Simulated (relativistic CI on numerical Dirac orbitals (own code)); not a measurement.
**Forbidden transitions in Th⁸⁰⁺**

Computed by Dirac-Coulomb-Breit CI, orbitals from a KLI potential per configuration, model QED (radiative potential, 1s self-energy scaled to tabulated hydrogen-like ionisation energies), unscaled Slater integrals (own radial code, finite nucleus).

Configurations in the expansion (outside the closed core 1s2): 2s2.2p6, 2s2.2p5.3s, 2s2.2p5.3p, 2s2.2p5.3d, 2s.2p6.3s, 2s.2p6.3p, 2s.2p6.3d, 2s2.2p5.4s, 2s2.2p5.4p, 2s2.2p5.4d, 2s2.2p5.4f, 2s2.2p4.3s2, 2s2.2p4.3s.3p, 2s2.2p4.3s.3d, 2s2.2p4.3p2, 2s.2p6.4s. Levels of other configurations are missing.

```tsv
λ vac (Å)	Lower	Upper	Type	A (s⁻¹)	gf	Branching (%)
0.5657	2s2.2p6 1S_0 [1]	2s2.2p5.4f 3F_2 [75]	E2	1.54e+13	3.69e-03	2.4
0.6721	2s2.2p6 1S_0 [1]	2s2.2p5.4f 1D_2 [59]	E2	2.34e+13	7.93e-03	3.6
0.6840	2s2.2p6 1S_0 [1]	2s.2p6.3d 1D_2 [41]	E2	4.97e+13	1.74e-02	27.4
0.6925	2s2.2p6 1S_0 [1]	2s.2p6.3d 3D_2 [39]	E2	2.33e+13	8.38e-03	13.4
0.7107	2s2.2p6 1S_0 [1]	2s2.2p5.3d 3P°_2 [30]	M2	2.35e+11	8.92e-05	12.0
0.7286	2s2.2p6 1S_0 [1]	2s2.2p5.3p 3D_2 [26]	E2	4.04e+12	1.61e-03	25.2
0.7737	2s2.2p6 1S_0 [1]	2s2.2p5.3p 3D_1 [20]	M1	1.38e+10	3.72e-06	2.8
0.8895	2s2.2p6 1S_0 [1]	2s2.2p5.3d 1D°_2 [15]	M2	6.48e+11	3.84e-04	56.7
0.9170	2s2.2p6 1S_0 [1]	2s2.2p5.3p 3P_2 [8]	E2	3.19e+12	2.01e-03	21.0
0.9898	2s2.2p6 1S_0 [1]	2s2.2p5.3p 3D_2 [5]	E2	3.10e+12	2.28e-03	98.4
0.9899	2s2.2p6 1S_0 [1]	2s2.2p5.3p 3P_1 [4]	M1	2.67e+11	1.18e-04	83.5
1.0065	2s2.2p6 1S_0 [1]	2s2.2p5.3s 3P°_2 [2]	M2	2.70e+10	2.05e-05	100.0
3.4747	2s2.2p5.3p 3P_1 [4]	2s2.2p5.3p 3P_0 [21]	M1	3.73e+11	6.75e-04	23.4
3.5207	2s2.2p5.3d 3F°_4 [14]	2s2.2p5.3d 3F°_3 [31]	M1	2.39e+11	3.10e-03	26.7
3.5310	2s2.2p5.3d 1D°_2 [15]	2s2.2p5.3d 3F°_3 [31]	M1	2.92e+10	3.82e-04	3.3
3.5335	2s2.2p5.3d 3F°_3 [11]	2s2.2p5.3d 3F°_2 [28]	M1	2.59e+11	2.42e-03	2.9
3.5345	2s2.2p5.3d 1D°_2 [15]	2s2.2p5.3d 3P°_2 [30]	M1	1.43e+11	1.34e-03	7.3
3.5437	2s2.2p5.3d 3D°_3 [16]	2s2.2p5.3d 3F°_3 [31]	M1	1.02e+11	1.35e-03	11.4
3.5440	2s2.2p5.3p 3P_1 [4]	2s2.2p5.3p 3D_1 [20]	M1	6.09e+10	3.44e-04	12.5
3.5446	2s2.2p5.3p 3D_2 [5]	2s2.2p5.3p 3D_1 [20]	M1	3.05e+11	1.73e-03	62.5
3.5460	2s2.2p5.3s 1P°_1 [3]	2s2.2p5.3s 3P°_0 [18]	M1	3.67e+11	6.93e-04	78.4
3.5472	2s2.2p5.3d 3D°_3 [16]	2s2.2p5.3d 3P°_2 [30]	M1	1.14e+11	1.07e-03	5.8
3.5832	2s2.2p5.3d 1P°_1 [17]	2s2.2p5.3d 3P°_2 [30]	M1	1.08e+11	1.04e-03	5.5
```

Terms are leading LS components. Brackets give the number of a level in order of energy, since labels repeat. The list gives strong lines, with weight on those to low levels, among the lowest 77 of 231 levels, so that lines to higher ones, which can be the strongest, are missing. Levels whose partners in the same complex of configurations lie outside the list can be far off, and so can their lines. Rates are taken at the computed energies, electric ones in the length gauge.

At this charge energies of transitions that change n are usually good to better than 1 %, and those within a shell (Δn = 0) to a few per cent.

LS names give the leading component of a level, which can be under half, so a name can repeat, a term be missing and a line seem to break the LS rules.

The run behind this needed 0.65 s of wall time on one thread (processor not recorded).
